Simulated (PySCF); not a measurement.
# Electron correlation in No⁷⁰⁺ (nobelium, charge +70)

Starting occupation: [Ar] 3d10 4s2 4p2, 4p1/2 with m_j = -1/2, +1/2. Computed with PySCF 2.14 in an even-tempered Gaussian basis (15 s from 14 bohr⁻², ratio 2.8; 14 p from 19 bohr⁻², ratio 2.8; 8 d from 33 bohr⁻², ratio 2.8; 4 f from 75 bohr⁻², ratio 3), with X2C-1e with screened-nucleus spin-orbit coupling, Gaussian nucleus. Frozen: [Ne]; 22 electrons correlated; the 66 highest virtual spinors left out.

MP2 pair energies summed by pair of shells (mhartree):

```csv
pair,energy,share (%)
3d3/2-3d5/2,-188.37,19.6
3d5/2-3d5/2,-134.63,14.0
3d5/2-3p3/2,-68.69,7.1
3d3/2-3d3/2,-57.65,6.0
3d5/2-4p1/2,-49.66,5.2
3d3/2-3p3/2,-47.24,4.9
3d5/2-4s1/2,-46.07,4.8
4p1/2-4s1/2,-34.55,3.6
3d3/2-4p1/2,-31.20,3.2
3d3/2-4s1/2,-28.00,2.9
3p3/2-3p3/2,-27.30,2.8
4s1/2-4s1/2,-26.76,2.8
3d5/2-3s1/2,-24.86,2.6
4p1/2-4p1/2,-24.84,2.6
3d5/2-3p1/2,-23.96,2.5
3p1/2-3p3/2,-23.29,2.4
3p3/2-4p1/2,-21.82,2.3
3p3/2-4s1/2,-21.29,2.2
3d3/2-3s1/2,-17.04,1.8
3d3/2-3p1/2,-16.15,1.7
3p3/2-3s1/2,-13.54,1.4
3p1/2-3s1/2,-6.96,0.7
3p1/2-3p1/2,-5.76,0.6
3p1/2-4s1/2,-5.60,0.6
3p1/2-4p1/2,-5.09,0.5
3s1/2-4p1/2,-4.88,0.5
3s1/2-3s1/2,-4.15,0.4
3s1/2-4s1/2,-3.84,0.4
```

Total MP2 correlation energy: -963.20 mhartree.

At this charge the one-electron X2C treatment keeps the bare 1/r₁₂, with no two-electron picture change or Breit term. The effect here is smaller than on the frozen 1s shell.

Run time: the PySCF run behind this took 5 s on one thread of Arm Neoverse V1. The host was shared with other jobs. Work shared with other runs, such as the integrals, isn't counted.
